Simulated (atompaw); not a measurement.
## LDA (PW92) PAW (atompaw) dataset for K, non-relativistic all-electron reference.

K, PAW, made with atompaw 4.2.0.5 (LDA (PW92), non-relativistic). Core [Ne], reference 3s2 3p6 4s0.75 4p0.25. Waves: 3s (bound); 4s (bound); 3p (bound); 4p (bound); 3d channel at -0.2 Ry; 3d channel at 2.25 Ry. Local part: bessel scheme, radius 2.45 bohr. Core correction: smooth core density matched at 2.15 bohr. Augmentation charge: besselshape compensation charge, radius 2.60 bohr; PAW radius 3.00 bohr; waves and projectors: bloechl.

All-electron outer shells of the reference configuration (LDA (PW92), non-relativistic, ld1.x):

| shell | level (eV) | outermost node (bohr) | outermost maximum (bohr) |
| --- | --- | --- | --- |
| 3s | -35.26 | 0.48 | 1.08 |
| 3p | -19.25 | 0.45 | 1.15 |
| 4s | -2.60 | 1.59 | 4.03 |
| 4p | -1.02 | 1.87 | 5.71 |

(1) Estimate the cutoffs (Ry, on a coarse ladder) from which the occupation-weighted sum of valence levels, in a spherical-Bessel basis at the reference potential, stays within 10 and 1 mRy of its value at 400 Ry.

(2) Does the potential have ghost states?

(3) Is the overlap operator S = 1 + Σ q|β⟩⟨β| positive definite (Bessel basis up to 400 Ry)?

Results:

(1) 15 Ry and 21 Ry.

(2) No extra level below or beside the all-electron valence levels (s, p, d, f tested).

(3) Yes: its lowest eigenvalue is 0.59 (s channel).

Cost: the atompaw run behind this took 0.56 s of wall time on one thread (processor not recorded).
